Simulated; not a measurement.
Exchange energies: the exact (Fock) value of the Kohn-Sham orbitals and density-functional approximations, in hartree. Species: Fe3+ [Ar] 3d5; K4+ [Ne] 3s2 3p3; Eu+ [Xe] 4f7 6s1; Am+ [Rn] 5f7 7s1; Tc2+ [Kr] 4d5. Calculated with a radial shooting solver on a logarithmic mesh with Libxc functionals: non-relativistic Kohn-Sham, PBE, spin-polarised, spherical densities, point nucleus. Every spin shell is full or empty, so the densities are truly spherical. Functionals are evaluated on that one density, not self-consistently.

\begin{tabular}{lrrrrr}
functional & Fe3+ & K4+ & Eu+ & Am+ & Tc2+ \\ \hline
exact & -53.6410 & -31.1389 & -230.205 & -454.678 & -124.048 \\
LDA & -50.141 & -28.735 & -220.53 & -438.70 & -117.60 \\
PBE & -53.397 & -30.965 & -229.65 & -453.19 & -123.49 \\
RPBE & -53.602 & -31.130 & -230.00 & -453.65 & -123.76 \\
AM05 & -50.506 & -29.031 & -221.13 & -439.46 & -118.09 \\
G96 & -53.782 & -31.171 & -231.48 & -456.86 & -124.44 \\
APBE & -53.913 & -31.308 & -231.18 & -455.66 & -124.46 \\
TPSS & -53.684 & -31.190 & -229.69 & -452.57 & -123.76 \\
revTPSS & -53.294 & -30.972 & -228.39 & -450.65 & -122.94 \\
SCAN & -53.791 & -31.220 & -230.71 & -454.76 & -124.29 \\
r2SCAN & -53.650 & -31.133 & -230.12 & -453.69 & -123.95 \\
MS2 & -53.534 & -31.150 & -229.05 & -451.64 & -123.38 \\
Tao-Mo & -53.406 & -31.070 & -228.61 & -450.94 & -123.09 \\
TASK & -52.209 & -30.213 & -225.64 & -446.93 & -121.17 \\
\end{tabular}

Time and hardware: 5 timed runs behind this took 0.19 to 0.47 s of wall time each (median 0.28 s), on one thread (processor not recorded).
